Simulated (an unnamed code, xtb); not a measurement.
Stretching the C5–H7 bond in C2H5Ga (SMILES C=[CH][GaH2]) (multiplicity 1 held, fragments rigid). Energies count from the point at 1.087 Å.
Geometry at that point (charge 0, multiplicity 1):
| atom | x (Å) | y (Å) | z (Å) |
|---|---|---|---|
| Ga | -0.0872 | 0.1010 | 0.7331 |
| H | -0.7654 | 1.5190 | 0.7893 |
| H | 0.2279 | -0.7070 | 2.0423 |
| C | 0.3454 | -0.6089 | -1.0414 |
| C | 0.0737 | 0.0855 | -2.1491 |
| H | 0.8153 | -1.5827 | -1.1577 |
| H | 0.3034 | -0.2854 | -3.1448 |
| H | -0.3946 | 1.0646 | -2.1111 |

```tsv
level	energy at R = 3.479 Å (eV)	cost
GFN2-xTB	5.255	-
R-HF/cc-pVDZ	8.204	-
R-MP2/cc-pVDZ	6.052	-
U-MP2/cc-pVDZ	4.983	-
R-SCS-MP2/cc-pVDZ	5.807	-
U-SCS-MP2/cc-pVDZ	5.081	-
R-CCSD/cc-pVDZ	5.315	-
U-CCSD/cc-pVDZ	4.732	-
R-CCSD(T)/cc-pVDZ	4.237	-
U-CCSD(T)/cc-pVDZ	4.739	-
CASSCF(2,2)/cc-pVDZ	4.435	-
FIC-NEVPT4(SD) on CASSCF(2,2)/cc-pVDZ	4.717	×1
FIC-MRCISD on CASSCF(2,2)/cc-pVDZ	4.720	-
FIC-MRCISD+Q on CASSCF(2,2)/cc-pVDZ	4.724	×1
```

The rows run from 4.237 (R-CCSD(T)/cc-pVDZ) to 8.204 eV (R-HF/cc-pVDZ). In cc-pVDZ the value moves R-HF 8.204, R-MP2 6.052, R-CCSD 5.315, R-CCSD(T) 4.237, a shift of -3.967 from R-HF to R-CCSD(T). At this length restricted coupled cluster fails: R-CCSD ends too high and R-CCSD(T) too low beside FIC-MRCISD+Q (4.724 eV) and U-CCSD(T) (4.739 eV), so neither restricted value is the true energy of the stretched bond.

Restricted levels (R-, RO-) in cc, def2 and unpolarised 6-31G sets keep to the state of the molecule at rest. U- levels take the lowest unrestricted solution at each point, which mixes spins at long bonds. Active spaces are followed from a long bond inwards. Levels need not reach the same state.

Cores are frozen in the correlated methods. Filled d and f shells under p-block atoms count as core.

Doubts at one or more of the structures used: a restricted determinant that unrestricted orbitals would lower (R-HF/cc-pVDZ, R-MP2/cc-pVDZ, R-SCS-MP2/cc-pVDZ, R-CCSD/cc-pVDZ, R-CCSD(T)/cc-pVDZ); a spin-contaminated determinant (U-MP2/cc-pVDZ, U-SCS-MP2/cc-pVDZ, U-CCSD/cc-pVDZ, U-CCSD(T)/cc-pVDZ); other coupled-cluster roots lie near (R-CCSD/cc-pVDZ, R-CCSD(T)/cc-pVDZ); T1 above 0.05 (R-CCSD/cc-pVDZ, R-CCSD(T)/cc-pVDZ).

The values were computed with the unnamed code (Gaussian basis) for Hartree–Fock, density functionals and correlated methods; xtb for the GFN methods.  The GFN methods have no spin term and hold the electronic entropy of 300 K.

Costs are rough ratios of core time to FIC-NEVPT4(SD) on CASSCF(2,2)/cc-pVDZ (about 5 s over the structures, on one shared machine); a dash marks a level with no comparable run of its own.

The unnamed code is a quantum-chemistry and plane-wave program.
